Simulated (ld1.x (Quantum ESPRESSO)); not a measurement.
## LDA (PZ) PAW dataset for cadmium (Cd), scalar-relativistic all-electron reference.

The input file (ld1.x (Quantum ESPRESSO) 7.5):

```
&input
   title='Cd', zed=48., rel=1, dft='PZ', iswitch=3,
   config='[Kr] 4d10 5s1.75 5p0.25',
   nld=3, rlderiv=1.75, eminld=-10.0, emaxld=5.0, deld=0.04
 /
 &inputp
   pseudotype=3, lpaw=.true., tm=.true., lloc=-2, rcloc=1.00,
   nlcc=.true., new_core_ps=.true., rcore=0.70,
   which_augfun='BG', rmatch_augfun=0.85,
   file_pseudopw='Cd.UPF', file_wfcaegen='ae.wfc', file_wfcncgen='nc.wfc', file_beta='beta', file_chi='chi', file_wfcusgen='us.wfc'
 /
6
4S  1  0   2.00   0.00  1.15  1.20  0.0
5S  2  0   1.75   0.00  1.15  1.20  0.0
4P  2  1   6.00   0.00  1.35  1.60  0.0
5P  3  1   0.25   0.00  1.35  1.60  0.0
4D  3  2  10.00   0.00  0.95  1.35  0.0
4D  3  2   0.00   1.80  0.95  1.35  0.0
 &test
   configts(1)='4s2 4p6 4d10 5s1.75 5p0.25'
 /
```

Command:

```bash
ld1.x < Cd.in > Cd.out
```

Output (shortened: banner, matrices, multipoles, cross overlaps and the repeated all-electron block are left out):

```
[... start of the log left out ...]
     [... 1 repeated lines left out ...]
     WARNING: using Bloechl style augmentation functions is not a good idea, as analytical overlap are not implemented in pwscf: use BESSEL or GAUSS instead.
     [... 1 repeated lines left out ...]
     WARNING: using Bloechl style augmentation functions is not a good idea, as analytical overlap are not implemented in pwscf: use BESSEL or GAUSS instead.
     [... 1 repeated lines left out ...]
     WARNING: using Bloechl style augmentation functions is not a good idea, as analytical overlap are not implemented in pwscf: use BESSEL or GAUSS instead.
     [... 1 repeated lines left out ...]
     WARNING: using Bloechl style augmentation functions is not a good idea, as analytical overlap are not implemented in pwscf: use BESSEL or GAUSS instead.
     [... 1 repeated lines left out ...]
     WARNING: using Bloechl style augmentation functions is not a good idea, as analytical overlap are not implemented in pwscf: use BESSEL or GAUSS instead.
     [... 1 repeated lines left out ...]
     WARNING: using Bloechl style augmentation functions is not a good idea, as analytical overlap are not implemented in pwscf: use BESSEL or GAUSS instead.
     [... 1 repeated lines left out ...]
     WARNING: using Bloechl style augmentation functions is not a good idea, as analytical overlap are not implemented in pwscf: use BESSEL or GAUSS instead.
     [... 1 repeated lines left out ...]
     WARNING: using Bloechl style augmentation functions is not a good idea, as analytical overlap are not implemented in pwscf: use BESSEL or GAUSS instead.
     [... 1 repeated lines left out ...]
     WARNING: using Bloechl style augmentation functions is not a good idea, as analytical overlap are not implemented in pwscf: use BESSEL or GAUSS instead.
     [... 1 repeated lines left out ...]
     WARNING: using Bloechl style augmentation functions is not a good idea, as analytical overlap are not implemented in pwscf: use BESSEL or GAUSS instead.
     Gaussians generated with zeta:    43.793253

     Estimated PAW energy = -595.847895 Ryd

     ------------------- End of pseudopotential generation -------------------

     Computing logarithmic derivative in   1.75079

 %%%%%%%%%%%%%%%%%%%%%%%%%%%%%%%%%%%%%%%%%%%%%%%%%%%%%%%%%%%%%%%%%%%%%%%%%%%%%%
     Error in routine new_paw_hamiltonian (1):
     negative rho
 %%%%%%%%%%%%%%%%%%%%%%%%%%%%%%%%%%%%%%%%%%%%%%%%%%%%%%%%%%%%%%%%%%%%%%%%%%%%%%

     stopping ...
```

The run stopped because the spherical valence density built from the smooth waves and the augmentation charge turned negative at some radius.

The run took about 0.73 s on one core of a shared server CPU.
